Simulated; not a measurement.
Valence configurations of Po+. All-electron calculation, Dirac Kohn-Sham, PBEsol, spin-unpolarised, spherical densities, point nucleus; open shells fill j = l - 1/2 first. Program: a radial shooting solver on a logarithmic mesh with Libxc functionals. Energies are relative to [Hg] 6p3; eigenvalues in eV.

| valence | E (eV) | e(4f5/2) | e(4f7/2) | e(5d3/2) | e(5d5/2) | e(6p1/2) |
|---|---|---|---|---|---|---|
| [Hg] 6p3 | 0.000 | -183.58 | -177.60 | -42.878 | -39.429 | -14.637 |
| [Xe] 4f14 5d10 6s1 6p4 | 12.742 | -185.61 | -179.63 | -44.750 | -41.277 | -15.629 |
| [Xe] 4f14 5d10 6p5 | 25.844 | -187.57 | -181.59 | -46.539 | -43.042 | -16.556 |
| [Xe] 4f14 5d9 6s2 6p4 | 29.335 | -190.30 | -184.32 | -47.906 | -44.316 | -16.370 |
| [Xe] 4f14 5d8 6s2 6p5 | 62.198 | -197.06 | -191.08 | -52.848 | -49.117 | -18.023 |
| [Xe] 4f13.5 5d10 6s1.5 6p4 | 91.931 | -195.18 | -189.13 | -47.394 | -43.763 | -16.074 |
| [Xe] 4f13.5 5d10 6s0.5 6p5 | 105.45 | -197.15 | -191.09 | -49.186 | -45.532 | -17.004 |
| [Xe] 4f13.5 5d10 6p5.5 | 112.33 | -198.11 | -192.05 | -50.056 | -46.390 | -17.448 |
| [Xe] 4f13 5d10 6s1 6p5 | 189.48 | -206.89 | -200.75 | -51.895 | -48.082 | -17.455 |
| [Xe] 4f12 5d10 6s2 6p5 | 371.16 | -226.87 | -220.56 | -57.488 | -53.356 | -18.369 |

NIST lists [Hg] 6p3 as the ground configuration; this level of theory agrees among the configurations tried. The energies are those of spherical spin-averaged densities, not of single terms.

Timing: 10 timed runs behind this took 0.14 to 0.15 s of wall time each (median 0.15 s), on one thread (processor not recorded).
